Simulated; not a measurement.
The numbers below are computed, except where a source is named.
Hs I, configuration [Rn] 5f14 6d6 6f2 (not the ground configuration). Code: a radial shooting solver on a logarithmic mesh with Libxc functionals. Model: scalar-relativistic Kohn-Sham, SCAN, spin-polarised, spherical densities, finite nucleus; open shells are filled with parallel spins first (spin-orbit coupling, left out, can overturn this in heavy ions); meta-GGA in the generalised Kohn-Sham scheme; Fermi nuclear charge, rms radius 5.97 fm (estimated from 0.836 A^(1/3) + 0.57 fm).

Local quantities along the radius. ELF = 1/(1 + alpha^2) is the electron localisation function; alpha = (tau - tau_W)/tau_unif compares the Pauli kinetic energy density with that of the uniform gas (summed over spins). tau is taken from the large components.

```
   r/bohr * ELF (the largest magnitude, 1, reaches the edge; | marks zero)
0.0006673 |                                                      *
0.0007958 |                                                      *
0.0009489 |                                                      *
 0.001131 |                                                      *
  0.00136 |                                                      *
 0.001622 |                                                      *
 0.001934 |                                                      *
 0.002325 |                                                      *
 0.002772 |                                                      *
 0.003305 |                                                      *
 0.003941 |                                                     *
 0.004738 |                                                     *
 0.005649 |                                                    *
 0.006736 |                                                 *
 0.008097 |                                           *
 0.009656 |                                 *
  0.01151 |                       *
  0.01373 |                  *
   0.0165 |                   *
  0.01968 |                         *
  0.02347 |                                 *
  0.02821 |                                       *
  0.03363 |                                        *
  0.04011 |                                   *
  0.04782 |                         *
  0.05749 |                  *
  0.06855 |                      *
  0.08174 |                                *
  0.09825 |                                     *
   0.1172 |                                 *
   0.1397 |                     *
   0.1666 |                  *
   0.2002 |                             *
   0.2388 |                                      *
   0.2847 |                                   *
   0.3422 |                    *
   0.4081 |                *
   0.4866 |                            *
   0.5803 |                                   *
   0.6975 |                               *
   0.8318 |                         *
   0.9918 |                        *
    1.192 |                           *
    1.422 |                              *
    1.695 |                           *
    2.021 |                     *
     2.43 |              *
    2.897 |       *
    3.455 | *
    4.153 *
    4.952 *
    5.905 |*
    7.041 |*
    8.464 | *
    10.09 |  *
    12.03 | *
    14.47 | *
    17.25 |*
    20.57 *
    24.53 *
    29.48 *
```

On this mesh the ELF has minima near r = 0.014, 0.057, 0.17, 0.41, 0.99 bohr, which separate the shells, and maxima near 0.034 (0.75), 0.098 (0.70), 0.24 (0.70), 0.58 (0.65), 1.4 (0.56).

Self-consistent cycle (total energy in hartree, residual of the potential): 1: -42524.53047, 2e+01; 2: -42530.09193, 9e+00; 3: -42530.66048, 2e+00; 4: -42530.51870, 3e-01; 5: -42530.63787, 2e-02; 6: -42530.64524, 6e-03; 7: -42530.64580, 8e-04; 8: -42530.64573, 2e-04; 9: -42530.64569, 8e-05; 10: -42530.64570, 3e-05; 11: -42530.64570, 5e-06.

Cost: the calculation behind this took 0.41 s of wall time on one thread of Intel Xeon Platinum 8375C. The host was shared, so the time is rough.
